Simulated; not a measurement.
Reactions of `[OH][Al]([OH])[OH]`.

Program: an electronic-structure code. Geometries: PBE0-D4/def2-TZVP. ΔE: electronic, gas phase. CCSD(T)/CBS adds triple-zeta CCSD(T) − MP2 to the extrapolated MP2 energy (def2 sets, frozen cores). This one scheme is used for every species. def2 core potentials past Kr. For Br, Cd outer-core shells are correlated without core-valence functions, which leaves a few kJ/mol of doubt a bond. Scalar relativity is left out up to krypton. Each species was taken in one conformer, which may not be the lowest.

| reaction | MP2/CBS(def2) (eV) | CCSD/CBS(def2) (eV) | CCSD(T)/CBS(def2) (eV) |
| --- | --- | --- | --- |
| `[OH][Al]([OH])[OH]` + `C[CH](C)[Cd][NH2]` → `C[CH](C)[Al]([OH])[OH]` + `[NH2][Cd][OH]` | 1.23 | 1.14 | 1.14 |
| `[OH][Al]([OH])[OH]` + `C[O][Al]([F])[Cl]` → `C[O][Al]([OH])[OH]` + `[OH][Al]([F])[Cl]` | 0.03 | 0.02 | 0.02 |
| `[OH][Al]([OH])[OH]` + `C=C(C)Cl` → `[CH3][Al]([OH])[OH]` + `C=C(O)Cl` | 1.87 | 1.84 | 1.81 |
| `[OH][Al]([OH])[OH]` + `FC(F)(F)C1=CC(C(F)(F)F)=[O+][B-](Cl)(Cl)O1` → `[OH][Al-]1([OH])[O]C(C(F)(F)F)=CC(C(F)(F)F)=[O+]1` + `OB(Cl)Cl` | -1.11 | -1.24 | -1.19 |
| `[OH][Al]([OH])[OH]` + `C=CF` → `[OH][AlH][OH]` + `O/C=C\F` | 2.25 | 2.19 | 2.17 |
| `[OH][Al]([OH])[OH]` + `O[SiH](F)[SiH2]Br` → `[OH][Al]([OH])[Br]` + `O[SiH2][SiH](O)F` | -0.09 | -0.11 | -0.10 |

Largest T1 diagnostic: 0.016, for `[NH2][Cd][OH]`.

Wall times of runs on species here (5 to 19 atoms): PBE0-D4/def2-TZVP relaxation (19 runs), 2.6 to 61 s each on 2 to 11 threads, plus one NVIDIA H100 GPU for 4 of the runs; PBE0-D4/def2-TZVP vibrational analysis (15 runs), 11 s to 3 min each on 2 to 4 threads. They ran on various AMD EPYC, Arm Neoverse and Intel Xeon processors (where recorded). Some hosts and some GPUs were shared, and the program was a development build.
